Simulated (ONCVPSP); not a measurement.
## Pseudopotentials across the periodic table

Generated with ld1.x 7.5 (TM, RRKJ, ultrasoft, PAW), atompaw 4.2 or ONCVPSP 4.0.1. The cutoff is in Ry: for ld1.x and atompaw files where the sum of valence levels is converged to 10 mRy in a Bessel basis, for ONCV files where the hardest occupied wave has 1 mHa per electron of residual kinetic energy. The error is the largest all-electron minus pseudo excitation energy over each file’s own test configurations (ionisations up to +4, promotions, holes and added fractions of an electron), all of which were solved. The labels leave out finer settings (local radius, basis sizes, second energies), which also bear on the numbers. Spin-polarised tests are not counted. The rows are a selection from randomly drawn settings: files with unsolved tests, undetermined cutoffs or missed reference levels are left out.

A true bound ghost makes a file unfit for plane-wave use even where its test errors are small: the radial tests pick states by their node count and pass the ghost by.

| element | potential | cutoff (Ry) | largest error (meV) | bound ghosts |
| --- | --- | --- | --- | --- |
| Si | ONCV, PBE, scalar-relativistic, rc 1.90/1.90/2.45 (spd), local p, core correction yes, reference 3s2 3p2, qcut 4.3/3.7/5.4, projectors 2/0/3 | 15 | +79 | none |
| V | ONCV, PBE, scalar-relativistic, rc 1.65/1.50/1.30 (spd), local d, core correction yes, reference 3s2 3p6 3d3 4s2, qcut 9.2/9.7/10.6, projectors 2/2/0 | 93 | +11 | none |
| Cr | ONCV, BLYP, scalar-relativistic, rc 1.05/1.10/1.50 (spd), local smoothed, core correction no, reference 3s2 3p6 3d4, qcut 10/12.6/12.3, projectors 2/2/2 | 98 | +28 | none |
| Mn | ONCV, LDA (Perdew-Zunger), scalar-relativistic, rc 2.35/3.25/1.60 (spd), local smoothed, core correction yes, reference 3d5 4s1.5 4p0.5, qcut 2.9/2.9/12.2, projectors 1/1/2 | 94 | -38 | s |
| Co | ONCV, PBE, scalar-relativistic, rc 1.35/0.80/1.15 (spd), local smoothed, core correction no, reference 3s2 3p6 3d7 4s2, qcut 6.7/8.7/13.4, projectors 2/2/2 | 142 | -195 | none |
| Cs | ONCV, PBE, scalar-relativistic, rc 3.30/2.60/2.85 (spd), local smoothed, core correction no, reference 5s2 5p6 6s1, qcut 3/4.4/3.8, projectors 2/3/3 | 12 | -12 | none |
| Au | ONCV, PBE, scalar-relativistic, rc 1.50/1.40/2.30 (spd), local smoothed, core correction yes, reference 5s2 5p6 5d10 6s1, qcut 10.5/8.6/5.9, projectors 3/2/2 | 67 | +38 | none |
| Np | ONCV, BLYP, scalar-relativistic, rc 2.70/3.35/3.80/1.90 (spdf), local f, core correction yes, reference 5f4 6s2 6p6 6d1 7s1.75 7p0.25, qcut 4.3/4.4/4.9/8.9, projectors 2/2/2/0 | 64 | -24 | s |

Fill in the row for P: ONCV, LDA (Perdew-Zunger), scalar-relativistic, rc 1.55/1.75/1.75 (spd), local s, core correction no, reference 3s2 3p3, qcut 3.8/4.8/6.5, projectors 0/1/2.

cutoff 35 Ry, largest error +166 meV, bound ghosts: none.

Fill in the row for Sn: ONCV, PBE, fully relativistic, rc 2.10/2.70/2.35 (spd), local smoothed, core correction no, reference 5s1 5p3, qcut 2.5/3.6/4.4, projectors 1/3/3.

cutoff 61 Ry, largest error +54 meV, bound ghosts: d5/2, d3/2.

Cost: 10 timed runs behind this needed 1.7 to 12 s of wall time each (median 3.5 s), on one thread (processor not recorded). Launch command of the longest: `oncvpsp.x < Np.dat > Np.out`.
